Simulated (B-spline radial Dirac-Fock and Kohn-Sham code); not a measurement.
## Auger decay of the N7 hole in Fm

System: neutral fermium in the configuration [Rn] 5f10 6d2 7s2 (an excited configuration).

These are calculated numbers from a radial finite-basis atomic code; the model is independent-particle rates on relativistic LDA orbitals of the hole state (multipoles up to L = 3, Coulomb Auger matrix elements, transition energies from Dirac-Fock). Kinetic energies are configuration averages from the vacuum level; the two-hole energies are estimated from single-hole states.

```csv
transition,kinetic energy (eV),width (meV),share (%)
N7-O2O5,27.22,3.94,0.5
N7-O1O6,81.83,8.97,1.1
N7-O1O7,84.17,59.3,7.1
N7-O3O4,109.1,65.9,7.9
N7-O3O5,125.2,133,15.9
N7-O2O7,168.2,52.2,6.2
N7-O3P1,206.3,4.23,0.5
N7-O4O5,248.8,11.3,1.3
N7-O3P3,252.9,3.07,0.4
N7-O3O6,261.8,12.4,1.5
N7-O5O5,263.7,6.68,0.8
N7-O3O7,264.3,93.3,11.2
N7-O4O7,389.4,81.6,9.8
N7-O5P3,392.3,3.53,0.4
N7-O5O6,401.7,7.53,0.9
N7-O5O7,404.6,108,12.9
N7-O7P1,484.7,10.1,1.2
N7-O7P2,513.2,8.84,1.1
N7-O7P3,530.9,13.2,1.6
N7-O6O7,541.1,59.4,7.1
N7-O7O7,543.4,61.8,7.4
```

The listed channels hold 97 % of the non-radiative rate. Summed by principal shells, of 0.836 eV in all: NOO 92.2 %, NOP 7.4 %, NOQ 0.3 %.
